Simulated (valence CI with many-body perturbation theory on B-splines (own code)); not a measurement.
# Energy levels of Mt95+

Computed by valence CI with perturbative core correlation (CI+MBPT): four valence electrons over a frozen Dirac-Fock core [Ne], radial functions for each j: 11 s, 11 p, 9 d, 7 f, 5 g, 2 h, 1 i, with the one-electron correlation potential Σ1 (screened to all orders), the two-electron term Σ2, the three-electron term Σ3, Breit, model QED; selected single and double excitations, second order for the rest (own B-spline code, finite nucleus).

No measured spectrum was set against this ion. As an estimate, large intervals hold to a few tenths of a per cent, small ones and those within an open d or f shell to about a per cent.

Levels 1 to 45 of 78, with energies above the lowest level, (3s^2 3p1/2^2) J=0. "Leading %" is the weight of the configuration and term that name the level; weights of strongly mixed levels are sums over their largest components and can fall short. In the jj column 3d3/2^4 stands for four electrons in 3d with j = 3/2. Lifetimes count E1, E2, E3, M1 and M2 decay at the calculated energies, and are blank where another channel may lead or the interval is too uncertain; long ones can be off by a factor of two.

| No. | Configuration | Term | J | E (eV) | Leading % | g | Lifetime | Leading jj |
| --- | --- | --- | --- | --- | --- | --- | --- | --- |
| 1 | 3s2 3p2 | 3P | 0 | 0.0 | 67 |  |  | 3s^2 3p1/2^2 (100 %) |
| 2 | 3s2 3p2 | 3P | 1 | 2552.9 | 100 | 1.473 | 11.3 ps | 3s^2 3p1/2 3p3/2 (100 %) |
| 3 | 3s2 3p2 | 1D | 2 | 2565.6 | 66 | 1.132 | 93.1 ps | 3s^2 3p1/2 3p3/2 (100 %) |
| 4 | 3s 3p3 | 3P° | 2 | 2875.5 | 48 | 1.451 | 12.5 ps | 3s 3p1/2^2 3p3/2 (96 %) |
| 5 | 3s 3p3 | 1P° | 1 | 2909.0 | 22 | 1.022 | 63.3 fs | 3s 3p1/2^2 3p3/2 (68 %) |
| 6 | 3s2 3p 3d | 3F° | 2 | 2913.2 | 73 | 0.751 | 30.6 ps | 3s^2 3p1/2 3d3/2 (97 %) |
| 7 | 3s2 3p 3d | 3D° | 1 | 3004.8 | 35 | 0.910 | 4.16 fs | 3s^2 3p1/2 3d3/2 (68 %) |
| 8 | 3s 3p2 3d | 3D | 1 | 3244.8 | 49 | 0.460 | 6.74 ps | 3s 3p1/2^2 3d3/2 (100 %) |
| 9 | 3s 3p2 3d | 3D | 2 | 3258.2 | 30 | 1.075 | 5.80 ps | 3s 3p1/2^2 3d3/2 (100 %) |
| 10 | 3s2 3p 3d | 3P° | 2 | 3428.6 | 48 | 1.263 | 339 fs | 3s^2 3p1/2 3d5/2 (100 %) |
| 11 | 3s2 3p 3d | 3F° | 3 | 3433.4 | 46 | 1.079 | 401 fs | 3s^2 3p1/2 3d5/2 (100 %) |
| 12 | 3s 3p2 3d | 3D | 3 | 3752.5 | 40 | 1.307 | 394 fs | 3s 3p1/2^2 3d5/2 (100 %) |
| 13 | 3s 3p2 3d | 3D | 2 | 3778.0 | 27 | 1.030 | 369 fs | 3s 3p1/2^2 3d5/2 (100 %) |
| 14 | 3s2 3p2 | 3P | 2 | 5135.4 | 66 | 1.299 | 2.78 ps | 3s^2 3p3/2^2 (99 %) |
| 15 | 3s2 3p2 | 1S | 0 | 5168.7 | 66 |  | 3.41 ps | 3s^2 3p3/2^2 (99 %) |
| 16 | 3s 3p3 | 3D° | 2 | 5407.8 | 50 | 1.489 | 46.2 fs | 3s 3p1/2 3p3/2^2 (93 %) |
| 17 | 3s 3p3 | 3D° | 3 | 5440.7 | 95 | 1.286 | 67.3 fs | 3s 3p1/2 3p3/2^2 (95 %) |
| 18 | 3s 3p3 | 3P° | 0 | 5451.7 | 76 |  | 49.0 fs | 3s 3p1/2 3p3/2^2 (76 %) |
| 19 | 3s 3p3 | 1D° | 2 | 5471.1 | 44 | 1.105 | 22.4 fs | 3s 3p1/2 3p3/2^2 (58 %) |
| 20 | 3s 3p3 | 3P° | 1 | 5477.2 | 22 | 1.213 | 34.9 fs | 3s 3p1/2 3p3/2^2 (65 %) |
| 21 | 3s 3p3 | 3P° | 1 | 5504.4 | 36 | 1.299 | 6.53 fs | 3s 3p1/2 3p3/2^2 (99 %) |
| 22 | 3s2 3p 3d | 3F° | 3 | 5532.0 | 49 | 1.050 | 9.79 fs | 3s^2 3p3/2 3d3/2 (95 %) |
| 23 | 3s2 3p 3d | 3P° | 0 | 5553.7 | 76 |  | 5.95 fs | 3s^2 3p3/2 3d3/2 (76 %) |
| 24 | 3s2 3p 3d | 3P° | 1 | 5554.3 | 35 | 1.127 | 4.50 fs | 3s^2 3p3/2 3d3/2 (65 %) |
| 25 | 3s 3p3 | 1D° | 2 | 5557.5 | 33 | 1.035 | 3.76 fs | 3s^2 3p3/2 3d3/2 (52 %) |
| 26 | 3s 3p2 3d | 5F | 2 | 5751.0 | 36 | 1.063 | 255 fs | 3s 3p1/2 3p3/2 3d3/2 (89 %) |
| 27 | 3s 3p2 3d | 5D | 0 | 5758.8 | 77 |  | 1.25 ps | 3s 3p1/2 3p3/2 3d3/2 (97 %) |
| 28 | 3s 3p2 3d | 5D | 1 | 5761.9 | 47 | 1.068 | 321 fs | 3s 3p1/2 3p3/2 3d3/2 (100 %) |
| 29 | 3s 3p2 3d | 5F | 3 | 5771.3 | 39 | 1.088 | 275 fs | 3s 3p1/2 3p3/2 3d3/2 (100 %) |
| 30 | 3s 3p2 3d | 3G | 4 | 5800.1 | 34 | 1.107 | 3.50 ps | 3s 3p1/2 3p3/2 3d3/2 (99 %) |
| 31 | 3p4 | 3P | 2 | 5804.2 | 32 | 1.250 | 33.2 fs | 3s 3p1/2 3p3/2 3d3/2 (50 %) |
| 32 | 3s 3p2 3d | 3F | 2 | 5819.7 | 48 | 0.897 | 20.9 fs | 3s 3p1/2 3p3/2 3d3/2 (82 %) |
| 33 | 3p4 | 1S | 0 | 5830.9 | 35 |  | 29.5 fs | 3p1/2^2 3p3/2^2 (53 %) |
| 34 | 3s 3p2 3d | 1F | 3 | 5837.9 | 27 | 1.061 | 8.41 fs | 3s 3p1/2 3p3/2 3d3/2 (100 %) |
| 35 | 3s 3p2 3d | 3D | 1 | 5847.5 | 24 | 1.145 | 7.79 fs | 3s 3p1/2 3p3/2 3d3/2 (100 %) |
| 36 | 3s 3p2 3d | 3F | 3 | 5850.2 | 26 | 1.076 | 8.29 fs | 3s 3p1/2 3p3/2 3d3/2 (100 %) |
| 37 | 3s 3p2 3d | 3D | 1 | 5852.4 | 38 | 1.211 | 7.95 fs | 3s 3p1/2 3p3/2 3d3/2 (100 %) |
| 38 | 3s 3p2 3d | 3D | 2 | 5862.0 | 16 | 1.207 | 5.50 fs | 3s 3p1/2 3p3/2 3d3/2 (81 %) |
| 39 | 3s2 3d2 | 3F | 2 | 5894.5 | 22 | 0.984 | 4.10 fs | 3s 3p1/2 3p3/2 3d3/2 (47 %) |
| 40 | 3s 3p2 3d | 3D | 1 | 5903.1 | 35 | 0.995 | 3.99 fs | 3s 3p1/2 3p3/2 3d3/2 (100 %) |
| 41 | 3s2 3d2 | 3P | 0 | 5909.3 | 25 |  | 5.05 fs | 3s^2 3d3/2^2 (39 %) |
| 42 | 3s2 3d2 | 3F | 2 | 5959.0 | 32 | 0.891 | 2.75 fs | 3s 3p1/2 3p3/2 3d3/2 (48 %) |
| 43 | 3s2 3p 3d | 3F° | 4 | 5973.9 | 99 | 1.219 | 6.93 ps | 3s^2 3p3/2 3d5/2 (99 %) |
| 44 | 3s2 3p 3d | 1D° | 2 | 5992.1 | 45 | 1.189 | 449 fs | 3s^2 3p3/2 3d5/2 (99 %) |
| 45 | 3s2 3d2 | 3P | 0 | 6000.5 | 34 |  | 2.51 fs | 3s^2 3d3/2^2 (54 %) |

The ionisation energy to 3s2 3p 2P°_1/2 of the next ion comes out as 17916 eV (NIST: 17900 ± 400 eV (theoretical)). All 78 levels together are meant to be complete up to 6540.6 eV.

The run behind this took 3.5 min on one thread of Arm Neoverse V1. The host was shared with other jobs, which can slow a run.
